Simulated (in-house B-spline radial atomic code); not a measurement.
Ionisation energies with and without relativity, with size and susceptibility from the Dirac run. Dirac energy differences include first-order Breit, QED and recoil terms. NIST's values go from ground level to ground level; the uncertainty of those that are theory runs from under 0.1 % in few-electron ions to several per cent in heavy many-electron ones. Computed with a radial B-spline atomic code at the basis-set limit: non-relativistic Hartree-Fock and Dirac-Hartree-Fock, averages of the configuration (point nuclei without relativity, finite nuclei with it).

For ions that NIST doesn't list, the configuration is carried over from the isoelectronic series.

| ion | configuration | configuration after | ionisation non-relativistic (eV) | ionisation Dirac Breit and QED (eV) | tabulated value (eV) | tabulated kind | radius at density 0.001 (bohr) | diamagnetic susceptibility (10⁻⁶ cm³/mol) |
| --- | --- | --- | --- | --- | --- | --- | --- | --- |
| N5+ | 1s2 | 1s1 | 550.7 | 550.8 | 552.0674 | tabulated theory | 0.9269 | -0.10896 |
| Mn5+ | [Ar] 3d2 | [Ar] 3d1 | 93.4 | 93.0 | 95.604 | measured | 2.323 | -7.3121 |
| Ni5+ | [Ar] 3d5 | [Ar] 3d4 | 103.7 | 103.2 | 108 | semi-empirical | 2.259 | -7.4128 |
| Nb5+ | [Ar] 3d10 4s2 4p6 | [Ar] 3d10 4s2 4p5 | 101.2 | 101.7 | 102.069 | semi-empirical | 2.725 | -13.834 |
| Cd5+ | [Kr] 4d7 | [Kr] 4d6 | 89.1 | 88.2 | 87 | tabulated theory | 2.691 | -16.12 |
| Es5+ | [Rn] 5f8 | [Rn] 5f7 | 85.5 | 74.2 | 71 | tabulated theory | 3.073 | -33.087 |
| Cn5+ | [Rn] 5f14 6d5 7s2 | [Rn] 5f14 6d5 7s1 | - | 65.6 | - | - | 3.419 | -38.696 |

Time and hardware: 27 timed runs behind this took 0.01 to 2.1 s of wall time each (median 0.18 s), on one thread (processor not recorded).
